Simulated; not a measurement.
Ga(NCMe)H3 (C2H6GaN). Charge 0, multiplicity 3. Geometry r2SCAN-D4/def2-SVP, that of the neutral singlet; atoms count from 1.

```xyz
10

Ga    1.9704    0.2504    1.4833
N     0.2806    0.0410    0.2160
C    -0.6384   -0.0786   -0.4774
C    -1.7863   -0.2277   -1.3453
H    -2.2538    0.7528   -1.5200
H    -2.5235   -0.8988   -0.8799
H    -1.4733   -0.6529   -2.3105
H     2.4186   -1.2572    1.4908
H     1.2234    0.8092    2.7495
H     2.7821    1.2618    0.5935
```

At PBE0-D4/def2-TZVP a singlet of charge 0 lies 5.99 eV below the triplet at the same geometry.

(1) Estimate the Mulliken populations from the PBE0/def2-TZVP orbitals of the program.

(2) Where does the spin sit?

(3) And the Mayer bond orders between heavy atoms (over 0.3)?

## Answers

(1) 
| atom | charge (e) | spin (α − β) |
| --- | --- | --- |
| Ga1 | 0.21 | 0.02 |
| N2 | -0.16 | 0.67 |
| C3 | -0.10 | 0.79 |
| C4 | -0.25 | -0.07 |
| H5 | 0.15 | 0.03 |
| H6 | 0.14 | 0.11 |
| H7 | 0.16 | 0.02 |
| H8 | -0.07 | 0.08 |
| H9 | -0.08 | 0.06 |
| H10 | 0.00 | 0.29 |
Mulliken values depend strongly on the basis.

(2) Summed by element: Ga 0.02, N 0.67, C 0.72, H 0.59, of 2 unpaired in all. Largest on single atoms: C3 0.79, N2 0.67, H10 0.29.

(3) Ga1–N2 0.70 (2.12 Å); N2–C3 1.83 (1.16 Å); C3–C4 1.11 (1.45 Å).
